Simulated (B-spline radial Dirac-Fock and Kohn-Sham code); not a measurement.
**Relativistic shifts of the levels of Cm⁶⁺**

System: the Cm⁶⁺ ion, [Rn] 5f4.

Both columns are ΔSCF binding energies of the configuration average from an atomic code on a B-spline grid: non-relativistic Hartree-Fock with a point nucleus, and Dirac-Fock with a finite nucleus and the Coulomb interaction alone, averaged over the two j levels with weights 2j+1.

```
shell  Hartree-Fock (eV)  Dirac-Fock (eV)  shift (eV)  shift (%)
   1s           110462.3         129178.2   +18715.96     +16.94
   2s            19542.9          24747.5    +5204.55     +26.63
   2p            18911.3          20710.1    +1798.82      +9.51
   3s             5120.4           6466.9    +1346.51     +26.30
   3p             4809.5           5326.1     +516.61     +10.74
   3d             4234.7           4200.9      -33.79      -0.80
   4s             1422.0           1792.8     +370.81     +26.08
   4p             1275.2           1410.4     +135.22     +10.60
   4d             1002.7            987.8      -14.93      -1.49
   4f              622.3            574.3      -47.99      -7.71
   5s              391.9            484.1      +92.19     +23.52
   5p              330.6            358.8      +28.19      +8.52
   5d              220.8            212.3       -8.49      -3.85
   5f              98.03            86.99      -11.03     -11.26
   6s              117.6            137.9      +20.30     +17.26
   6p              95.38            100.3       +4.93      +5.17
```

Relativity binds 1s, 2s, 2p, 3s, 3p, 4s, 4p, 5s, 5p, 6s, 6p more strongly, among those listed most of all 2s in relative terms, and 3d, 4d, 4f, 5d, 5f more weakly, because the contracted s and p shells screen the nucleus better.

Values without a named source are computed, but for edge energies of neutral atoms, which are taken from tables.
